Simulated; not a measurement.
Ionisation ladder of nobelium, from No LXXXIX to No CII. Each ion is in the ground configuration listed by NIST, and IE = E(next ion) - E(this ion), with E = 0 for the bare nucleus. Calculated with a radial shooting solver on a logarithmic mesh with Libxc functionals: Dirac Kohn-Sham, relativistic LDA (MacDonald-Vosko exchange, VWN5 correlation), spin-unpolarised, spherical densities, finite nucleus; open shells fill j = l - 1/2 first; Fermi nuclear charge, rms radius 5.9 fm (estimated from 0.836 A^(1/3) + 0.57 fm).

\begin{tabular}{lrrrrrrr}
species & configuration & IE, Delta-SCF (eV) & -e(HOMO) (eV) & HOMO & IE, NIST (eV) & kind & error (eV) \\ \hline
No LXXXIX & [Ne] 3s2 3p2 & 14967.3 & 14860.1 & 3p1/2 & 15000 & theory & -32.7 \\
No XC & [Ne] 3s2 3p1 & 15181.4 & 15074.4 & 3p1/2 & 15200 & theory & -18.6 \\
No XCI & [Ne] 3s2 & 15639.6 & 15543.1 & 3s1/2 & 15600 & theory & +39.6 \\
No XCII & [Ne] 3s1 & 15827.0 & 15735.2 & 3s1/2 & 15800 & theory & +27.0 \\
No XCIII & [Ne] & 31677 & 31432 & 2p3/2 & 31700 & theory & -23.0 \\
No XCIV & [He] 2s2 2p5 & 32168 & 31922 & 2p3/2 & 32200 & theory & -32.0 \\
No XCV & [He] 2s2 2p4 & 32661 & 32414 & 2p3/2 & 32700 & theory & -39.4 \\
No XCVI & [He] 2s2 2p3 & 33154 & 32907 & 2p3/2 & 33200 & theory & -45.9 \\
No XCVII & [He] 2s2 2p2 & 40550 & 40223 & 2p1/2 & 40500 & theory & +49.8 \\
No XCVIII & [He] 2s2 2p1 & 41204 & 40877 & 2p1/2 & 41200 & theory & +4.1 \\
No XCIX & [He] 2s2 & 42070 & 41820 & 2s1/2 & 42100 & theory & -30.3 \\
No C & [He] 2s1 & 42548 & 42317 & 2s1/2 & 42632 & theory & -84.0 \\
No CI & [He] & 166144 & 164978 & 1s1/2 & 166050 & theory & +94.0 \\
No CII & 1s1 & 168455 & 167313 & 1s1/2 & 168804 & theory & -349.3 \\
\end{tabular}

Reference values: NIST Atomic Spectra Database (exp. = measured, semi-emp. = semi-empirical, theory = theoretical value adopted there). The ionisation energy per charge of the ion left behind rises most, in proportion, at No CI ([He]), from 425.48 to 1645.0 eV. Spin polarisation and multiplet splitting are left out, so open shells lie too high by an amount that depends on their filling.

Beside tabulated values, note that spin-unpolarised runs miss the spin-polarisation part of the exchange energy of open shells.

Cost: 14 timed runs behind this took 0.01 to 0.05 s of wall time each (median 0.03 s), on one thread (processor not recorded).
